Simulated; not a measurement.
# Molecular dynamics of H$_{6}$O$_{3}$Sn

Input:

```yaml
crystal:
  periodic: [false, false, false]
  atoms:
    - { symbol: Sn, position_ang: [-0.724174, -0.723509, -0.57888] }
    - { symbol: O, position_ang: [1.518771, -0.514882, -0.357799] }
    - { symbol: H, position_ang: [-0.413138, -1.762684, -1.950392] }
    - { symbol: H, position_ang: [-1.403658, -1.715263, 0.67228] }
    - { symbol: H, position_ang: [-1.619046, 0.645761, -1.143701] }
    - { symbol: H, position_ang: [1.149813, 0.179048, 0.4814] }
    - { symbol: O, position_ang: [0.100659, 0.696099, 1.058892] }
    - { symbol: O, position_ang: [0.021014, 2.06972, 0.590093] }
    - { symbol: H, position_ang: [1.985632, -1.300785, -0.014414] }
    - { symbol: H, position_ang: [-0.615771, 2.426592, 1.24252] }
basis:
  gaussian: { orbitals: def2-SVP }
hamiltonian:
  xc: pbe
  dispersion: d4
md:
  timestep: 0.5
  n_steps: 200
  ensemble: nve
  temperature: 300.0
  initial_velocities: maxwell_boltzmann
  seed: 3760
```

Launched with:

```bash
$ dft run input.yaml --threads 2 --pin off --max-ram 3072MiB --backend cpu --events-out ev --progress --plain --runs-dir out
```

It starts at the highest image of a converged band. Of that band: The profile has 2 maxima (images 3, 6) with wells between them (image 5): this band takes more than one step, which may be the mechanism or a detour left from its start path. A structure lower than the last end lies on the path between it and the top, so the climb from that side starts below the end, which may itself be a saddle point or a shallow side well. A vibrational analysis at the climbing image gives one clearly imaginary mode, 400i cm⁻¹: a first-order saddle point.

Output, in part (step lines, the closing report, with atoms numbered from 0):

```
md step     0: t =     0.00 fs  T =   300.0 K  F+E_penalty+E_count = -12055.39084055 eV  E_kin = 0.310224 eV  conserved = -12055.08061655 eV  (27 SCF iters)
md step     1: t =     0.50 fs  T =   292.4 K  F+E_penalty+E_count = -12055.38271755 eV  E_kin = 0.302330 eV  conserved = -12055.08038799 eV  (30 SCF iters)
md step     2: t =     1.00 fs  T =   272.4 K  F+E_penalty+E_count = -12055.36157610 eV  E_kin = 0.281668 eV  conserved = -12055.07990790 eV  (30 SCF iters)
md step     3: t =     1.50 fs  T =   247.0 K  F+E_penalty+E_count = -12055.33481758 eV  E_kin = 0.255429 eV  conserved = -12055.07938839 eV  (30 SCF iters)
md step     4: t =     2.00 fs  T =   224.0 K  F+E_penalty+E_count = -12055.31060351 eV  E_kin = 0.231605 eV  conserved = -12055.07899870 eV  (30 SCF iters)
md step     5: t =     2.50 fs  T =   209.1 K  F+E_penalty+E_count = -12055.29511326 eV  E_kin = 0.216272 eV  conserved = -12055.07884086 eV  (30 SCF iters)
md step     6: t =     3.00 fs  T =   204.9 K  F+E_penalty+E_count = -12055.29086020 eV  E_kin = 0.211911 eV  conserved = -12055.07894905 eV  (30 SCF iters)
md step     7: t =     3.50 fs  T =   209.7 K  F+E_penalty+E_count = -12055.29611807 eV  E_kin = 0.216825 eV  conserved = -12055.07929346 eV  (30 SCF iters)
[... lines left out ...]
Total energy: -12055.36027246 eV, -443.0263185961 hartree
Atom 0 at    -0.722033    -0.853183    -0.679528 Å, force    -0.475766    -0.191709    -0.111676 eV/Å
Atom 1 at     1.252750    -0.696063    -0.445979 Å, force     1.443050     0.065330    -1.161005 eV/Å
Atom 2 at    -1.101766    -2.143567    -1.822984 Å, force     0.091718     0.326290     0.179635 eV/Å
Atom 3 at    -1.241664    -1.229101     0.912784 Å, force    -0.079189    -0.020432    -0.059410 eV/Å
Atom 4 at    -1.256794     0.706198    -1.261660 Å, force    -0.052931    -0.090203     0.055303 eV/Å
Atom 5 at     1.166400     1.052693     1.332643 Å, force    -0.463680    -0.320611     0.357535 eV/Å
Atom 6 at     0.276349     1.333695     1.677419 Å, force     0.810175    -1.074777     0.039510 eV/Å
Atom 7 at     0.105606     2.488934     0.888379 Å, force     0.428490     1.784458     0.378895 eV/Å
Atom 8 at     1.763777    -0.711578    -1.319524 Å, force    -0.874212     0.016941     1.331492 eV/Å
Atom 9 at    -0.407155     2.171503     0.147431 Å, force    -0.827655    -0.495288    -1.010279 eV/Å
Dipole moment:    -0.041867    -0.317000    -0.630746 e Å
```

The steps, from the saved trajectory:

| time (fs) | T (K) | potential energy less start (eV) | conserved less start (meV/atom) |
| --- | --- | --- | --- |
| 0.0 | 300 | 0.000 | 0.00 |
| 3.0 | 205 | 0.100 | 0.17 |
| 6.0 | 182 | 0.123 | 0.11 |
| 9.0 | 198 | 0.106 | 0.02 |
| 12.0 | 136 | 0.172 | 0.17 |
| 15.0 | 170 | 0.135 | 0.11 |
| 18.0 | 229 | 0.073 | 0.02 |
| 21.0 | 200 | 0.105 | 0.17 |
| 24.0 | 254 | 0.048 | 0.11 |
| 27.0 | 336 | -0.037 | 0.02 |
| 30.0 | 314 | -0.013 | 0.16 |
| 33.0 | 368 | -0.069 | 0.11 |
| 36.0 | 447 | -0.151 | 0.02 |
| 39.0 | 403 | -0.105 | 0.14 |
| 42.0 | 372 | -0.073 | 0.12 |
| 45.0 | 372 | -0.074 | 0.04 |
| 48.0 | 322 | -0.022 | 0.15 |
| 51.0 | 336 | -0.036 | 0.13 |
| 54.0 | 400 | -0.103 | 0.05 |
| 57.0 | 404 | -0.106 | 0.13 |
| 60.0 | 409 | -0.111 | 0.13 |
| 63.0 | 425 | -0.129 | 0.07 |
| 66.0 | 401 | -0.103 | 0.12 |
| 69.0 | 390 | -0.092 | 0.13 |
| 72.0 | 391 | -0.093 | 0.10 |
| 75.0 | 358 | -0.059 | 0.11 |
| 78.0 | 318 | -0.018 | 0.13 |
| 81.0 | 303 | -0.002 | 0.12 |
| 84.0 | 296 | 0.005 | 0.10 |
| 87.0 | 280 | 0.022 | 0.15 |
| 90.0 | 321 | -0.021 | 0.12 |
| 93.0 | 360 | -0.061 | 0.07 |
| 96.0 | 311 | -0.010 | 0.16 |
| 99.0 | 294 | 0.008 | 0.12 |

All steps were run. The conserved energy stayed within 0.21 meV per atom of its start (net change 0.16 meV per atom), so the integration is sound. A run of 0.1 ps of so small a system gives no equilibrium averages. The orbitals stay closed-shell, which can raise the energy where a bond breaks towards radicals; this wasn't checked here.

The step under study would form Sn1–O7, O2–H6 and break Sn1–O2, H6–O7. These pairs go: Sn1–O7 2.32 → 3.37 Å, O2–H6 1.15 → 2.50 Å, Sn1–O2 2.26 → 1.99 Å, H6–O7 1.30 → 1.00 Å. In the last frame they stand as before the step (other bonds may differ from the relaxed reactants and products). It ends as H2O2 + H4OSn. Pairs count as bonded within 1.25 times the sum of covalent radii (0.12 Å more for H–H).

Last frame:

```xyz
10
Properties=species:S:1:pos:R:3
Sn -0.722 -0.853 -0.679
O 1.253 -0.696 -0.446
H -1.102 -2.144 -1.823
H -1.242 -1.229 0.913
H -1.257 0.706 -1.262
H 1.166 1.053 1.333
O 0.276 1.334 1.677
O 0.106 2.489 0.888
H 1.764 -0.712 -1.319
H -0.407 2.171 0.147
```

The run took 5.4 min on 2 threads of Arm Neoverse V1 (shared host), peak memory 0.14 GiB.
